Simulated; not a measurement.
All-electron atom: Ru4+ in [Kr] 4d3 5s1 (not the ground configuration).

Method: scalar-relativistic Kohn-Sham, SOGGA, spin-polarised, spherical densities, point nucleus; open shells are filled with parallel spins first (spin-orbit coupling, left out, can overturn this in heavy ions); computed with a radial shooting solver on a logarithmic mesh with Libxc functionals.

Energy parts (eV):
total: -123105.428
kinetic: 127309.900
electron-nucleus: -294772.115
Hartree: 47863.477
exchange-correlation: -3506.690

Orbitals (lengths in bohr, moments of r in powers of bohr; <r^-3> diverges for s and p1/2):
orbital	occ.	eigenvalue (eV)	<r^-3>	<1/r>	<r>
1s up	1	-21982.73	-	45.85	0.03345
1s down	1	-21982.69	-	45.85	0.03345
2s up	1	-3211.924	-	10.36	0.1457
2s down	1	-3211.323	-	10.36	0.1457
2p up	3	-2883.294	2997	10.05	0.1270
2p down	3	-2882.829	2998	10.05	0.1270
3s up	1	-613.5436	-	3.594	0.4028
3s down	1	-613.1626	-	3.594	0.4027
3p up	3	-505.6083	515.2	3.423	0.4030
3p down	3	-505.1840	515.1	3.423	0.4029
3d up	5	-331.9616	69.49	3.197	0.3839
3d down	5	-331.3615	69.49	3.197	0.3837
4s up	1	-133.2692	-	1.372	0.9989
4s down	1	-130.4177	-	1.379	0.9946
4p up	3	-102.4172	84.95	1.241	1.086
4p down	3	-99.3730	86.30	1.249	1.081
4d up	3	-57.2689	7.906	0.9828	1.336
4d down	0	-53.9272	8.059	0.9894	1.330
5s up	1	-42.3408	-	0.5749	2.294
5s down	0	-39.2145	-	0.5682	2.313

The highest occupied level is 5s up at -42.341 eV. The configuration is held as typed, so some empty levels lie below it. Summed over all electrons, <r^2> = 25.78 bohr^2, which gives a Langevin (diamagnetic) susceptibility term of -20.4 x 10^-6 cm^3/mol. Spin moment in Bohr magnetons: 4. The density falls to 0.001 e/bohr^3 at r = 3.47 bohr.

Timing: the calculation behind this took 0.19 s of wall time on one thread (processor not recorded).
